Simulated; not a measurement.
Gas-phase electronic energies from the program, PBE0-D4/def2-TZVP geometries. CBS: MP2 limit from def2 TZ/QZ plus the TZ coupled-cluster correction, frozen cores. Functionals use def2-TZVPP. B3LYP here is the variant with VWN-RPA as its local correlation; programs differ in this. Each species was taken in one conformer, which may not be the lowest.

Reaction (redistribution): `C[Si](C)(N)F` + `BC(B)=C` → `B[Si](C)(N)F` + `BC(=C)C`

`C[Si](C)(N)F`:

Z-matrix (Å, degrees):
```
C
Si 1 1.856
H 1 1.093 2 110.9
H 1 1.092 2 111.1 3 -120.2
H 1 1.092 2 110.7 3 119.3
C 2 1.856 1 114.8 3 179.0
N 2 1.707 1 108.9 3 56.6
F 2 1.615 1 106.0 3 -64.5
H 6 1.093 2 110.9 1 -178.9
H 6 1.092 2 111.1 1 -58.7
H 6 1.092 2 110.7 1 61.8
H 7 1.007 2 120.9 1 -43.3
H 7 1.007 2 120.9 1 169.1
```

`BC(B)=C`:

Cartesian coordinates in Å:
```
B -0.254 -1.007 1.136
C 0.007 0.015 0.004
B -0.271 -0.237 -1.497
C 0.514 1.220 0.353
H -0.706 -2.091 0.906
H 0.001 -0.712 2.271
H -0.030 0.625 -2.296
H -0.721 -1.277 -1.882
H 0.724 1.992 -0.386
H 0.736 1.472 1.389
```

`B[Si](C)(N)F`:

Cartesian coordinates in Å:
```
B -0.794 1.752 0.460
Si 0.173 0.185 -0.342
C -0.726 -1.435 -0.479
N 1.542 -0.058 0.649
F 0.548 0.616 -1.857
H -0.201 2.773 0.664
H -1.944 1.727 0.791
H -1.097 -1.761 0.496
H -1.581 -1.345 -1.154
H -0.072 -2.216 -0.877
H 2.131 0.705 0.938
H 2.019 -0.943 0.712
```

`BC(=C)C`:

Cartesian coordinates in Å:
```
B -1.550 -0.064 0.228
C -0.016 -0.107 0.092
C 0.638 -1.045 0.794
C 0.718 0.858 -0.792
H -2.209 0.737 -0.373
H -2.098 -0.848 0.948
H 1.721 -1.153 0.758
H 0.101 -1.738 1.433
H 0.362 0.787 -1.824
H 0.536 1.889 -0.475
H 1.797 0.685 -0.790
```

```
             level  ΔE (kJ/mol)  difference from CCSD(T)/CBS
            PBE-D4         76.1                        -11.3
         r2SCAN-D4         85.9                         -1.5
           ωB97X-V         84.4                         -3.0
            B2PLYP         88.4                          1.0
             B3LYP         84.4                         -3.0
   CCSD/def2-TZVPP         86.7                         -0.7
     HF/def2-QZVPP         93.4                          6.0
    MP2/def2-QZVPP         94.2                          6.8
SCS-MP2/def2-QZVPP         90.5                          3.1
    CCSD/CBS(def2)         87.4                          0.0
       CCSD(T)/CBS         87.4                            0
```

Largest T1 diagnostic among the species: 0.011.

From PBE to PBE0 (25 % exact exchange), in def2-TZVPP and without D4, ΔE moves by +6.5 kJ/mol.

CCSD(T)/CBS has its own doubt, a few kJ/mol and more with outer-core shells, so smaller differences from it don't rank the levels.

Wall times of runs on species here (10 to 13 atoms): PBE-D4/def2-TZVPP single point (4 runs), 1.6 to 3 s each; PBE0-D4/def2-TZVPP single point (4 runs), 1.8 to 3.1 s each; wB97X-V/def2-TZVPP single point (4 runs), 4.7 to 8.5 s each; MP2/def2-QZVPP single point (4 runs), 14 to 25 s each; CCSD(T)/def2-TZVPP single point (4 runs), 38 s to 3.2 min each; PBE0-D4/def2-TZVP vibrational analysis (3 runs), 78 s to 2.5 min each. They ran on 2 to 4 threads of various AMD EPYC, Arm Neoverse and Intel Xeon processors. The hosts were shared with other jobs. The program was a development build.
